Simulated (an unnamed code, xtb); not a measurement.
One start relaxed at several levels (xtb for GFN2-xTB, else the unnamed code in def2-TZVP; correlated levels with the program's default frozen cores; the unnamed code runs restricted): [BH4O3]+ (intended: SMILES OB(O)[OH2+]), torsions set: O1-B2-O4-H7 = 180 deg, O4-B2-O3-H6 = 90 deg.

```xyz
8

O      0.7336     0.2809    -1.2371
B     -0.1301     0.0233    -0.2896
O     -1.3483     0.4318    -0.1082
O      0.5183    -0.9219     0.7304
H      0.5641     0.9130    -1.9394
H     -1.6742     1.2024     0.3540
H     -0.0953    -1.1400     1.4570
H      1.4320    -0.7898     1.0327
```
Charge +1, spin multiplicity 1.

MP2 started from the C2v stationary point reached with B3LYP (VWN5)/def2-TZVP; the other levels' start has about C1 symmetry. A relaxation tends to keep the symmetry it starts with; saddle points are then followed down their imaginary modes, and whether a run stops on one can hang on numerical noise. Bonds are judged by distance (1.2 times the sum of covalent radii, 1.32 for bridging hydrogen, 1.5 where pieces are held stiffly; atoms across a flat four-ring of two O, N, S or halogen bridges, and doubly bridged s-block atoms, are not joined).

| level | first stationary point | lowering from it (kcal/mol) | final structure | point group | B–O bonds (Å) | O–H bonds (Å) | lowest mode (cm⁻¹) | rough cost (core-s, shared machine) |
|---|---|---|---|---|---|---|---|---|
| GFN2-xTB | minimum | 0.0 | same bonds | Cs | 1.312 to 1.490 | 0.958 to 0.971 | 288 | - |
| PBE | minimum | 0.0 | same bonds | Cs | 1.333 to 1.504 | 0.972 to 0.980 | 183 | 70 |
| B3LYP (VWN5) | minimum | 0.0 | same bonds | C2v | 1.324 to 1.496 | 0.965 to 0.973 | 164 | 90 |
| MP2 | first-order saddle, 111i cm⁻¹ | 0.0 | same bonds | nearly C2v (slightly puckered) | 1.328 to 1.489 | 0.967 to 0.974 | 158 | 600 (from a pre-relaxed start) |
